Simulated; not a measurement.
Neutral thorium inside a hard spherical wall (all orbitals vanish at R), configuration held at [Rn] 6d2 7s2 and not refilled when levels cross. Method: scalar-relativistic Kohn-Sham, LDA (Slater exchange, VWN5 correlation), spin-polarised, spherical densities, finite nucleus; open shells are filled with parallel spins first (spin-orbit coupling, left out, can overturn this in heavy ions); Fermi nuclear charge, rms radius 5.7848 fm; computed with a radial shooting solver on a logarithmic mesh with Libxc functionals. Eigenvalues in eV for spin up, with the zero of energy where the potential of the charges vanishes at infinity; a dash marks a level that is unbound or too diffuse for the functional's potential to be trusted. A positive occupied level is held by the wall or, in an anion where self-interaction has pushed it up, behind a barrier. The pressure on the wall is -dE/dV.

| R (bohr) | E (hartree) | kinetic (hartree) | e(6s) | e(6p) | e(7s) | e(6d) | e(7p, empty) | e(7d, empty) | pressure (GPa) |
|---|---|---|---|---|---|---|---|---|---|
| free | -26420.2164 | 30752.018 | -46.201 | -23.708 | -4.819 | -3.529 | -1.457 | - | 0 |
| 20 | -26420.2164 | 30752.018 | -46.201 | -23.708 | -4.819 | -3.529 | -1.456 | 0.660 | < 0.0001 |
| 15 | -26420.2163 | 30752.018 | -46.200 | -23.707 | -4.818 | -3.528 | -1.447 | 1.058 | 0.000114 |
| 12 | -26420.2161 | 30752.021 | -46.178 | -23.686 | -4.801 | -3.509 | -1.380 | 1.733 | 0.00469 |
| 10 | -26420.2141 | 30752.041 | -46.066 | -23.577 | -4.714 | -3.415 | -1.149 | 2.838 | 0.0566 |
| 7 | -26420.1642 | 30752.361 | -44.804 | -22.381 | -3.539 | -2.333 | 1.083 | 8.610 | 2.58 |
| 5 | -26419.7789 | 30754.151 | -40.811 | -18.723 | 2.161 | 1.716 | 10.278 | 25.004 | 46.1 |
| 2.5 | -26405.4765 | 30807.250 | -2.537 | 25.002 | 115.51 | 64.315 | 151.39 | 201.57 | 10100 |
| 2 | -26380.4641 | 30889.933 | 44.379 | 84.773 | 256.96 | 144.32 | 311.84 | 381.46 | 50200 |

Cost: 9 timed runs behind this took 0.28 to 0.31 s of wall time each (median 0.29 s), on one thread (processor not recorded).
